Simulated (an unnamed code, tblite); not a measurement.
Cost and result up the ladder for `C#Cc1ccc(C#Cc2ccc(C#Cc3ccc(C#Cc4ccccc4)cc3)cc2)cc1` (50 atoms). The state is a singlet with charge 0. Geometry: PBE-D4/def2-SVP.

Cartesian coordinates in Å:
```
C 3.370 -2.083 13.282
C 3.072 -1.900 12.108
C 2.724 -1.685 10.740
C 3.194 -2.561 9.728
C 2.854 -2.351 8.391
C 2.032 -1.258 8.015
C 1.685 -1.044 6.648
C 1.386 -0.860 5.467
C 1.039 -0.646 4.101
C -0.134 -1.224 3.551
C -0.473 -1.015 2.215
C 0.347 -0.218 1.374
C 0.001 -0.004 0.008
C -0.299 0.183 -1.173
C -0.645 0.398 -2.539
C -0.196 -0.491 -3.550
C -0.534 -0.280 -4.886
C -1.336 0.827 -5.266
C -1.682 1.042 -6.632
C -1.982 1.227 -7.813
C -2.328 1.442 -9.181
C -3.514 0.884 -9.723
C -3.848 1.098 -11.065
C -3.012 1.869 -11.890
C -1.835 2.427 -11.364
C -1.492 2.219 -10.023
C -1.785 1.716 -4.255
C -1.446 1.506 -2.919
C 1.521 0.360 1.924
C 1.860 0.150 3.261
C 1.563 -0.383 9.028
C 1.902 -0.592 10.364
H 3.633 -2.246 14.318
H 3.831 -3.411 10.010
H 3.223 -3.036 7.613
H -0.776 -1.843 4.195
H -1.384 -1.467 1.797
H 0.426 -1.352 -3.265
H -0.182 -0.975 -5.662
H -4.165 0.281 -9.073
H -4.771 0.659 -11.472
H -3.279 2.036 -12.944
H -1.178 3.033 -12.006
H -0.571 2.654 -9.606
H -2.407 2.577 -4.539
H -1.800 2.199 -2.142
H 2.162 0.979 1.281
H 2.771 0.603 3.678
H 0.924 0.467 8.746
H 1.533 0.091 11.143
```

The unnamed code on 2 threads of AMD EPYC 7R13 on a shared host and a share (18 GiB) of an NVIDIA H100 80GB HBM3. Times are rough, summed over both states, and most runs start from the orbitals of an earlier one. PBE0-D4/def2-TZVP serves as the yardstick here, not as an exact answer. The other state is a doublet.

The xTB rows come from tblite. Single mean-field runs in def2-TZVP are fitted with def2-universal-jkfit. HOMO above LUMO, or a gap near zero within one spin, warns that the state may not be the lowest or that an electron is smeared out.

Raw xTB energies of ions are shifted by several eV.

```tsv
level	functions	wall time	vertical IE (eV)	difference from PBE0-D4/def2-TZVP (eV)	remarks
GFN2-xTB	146	–	11.56	4.10	–
GFN1-xTB	164	–	12.52	5.06	–
PBE-D4/def2-TZVP (with forces)	1100	43 s	6.98	-0.49	gap within one spin near zero (+1 doublet)
PBE0-D4/def2-TZVP	1100	57 s	7.46	0.00	–
r2SCANh-D4/def2-TZVP	1100	63 s	7.24	-0.23	–
```
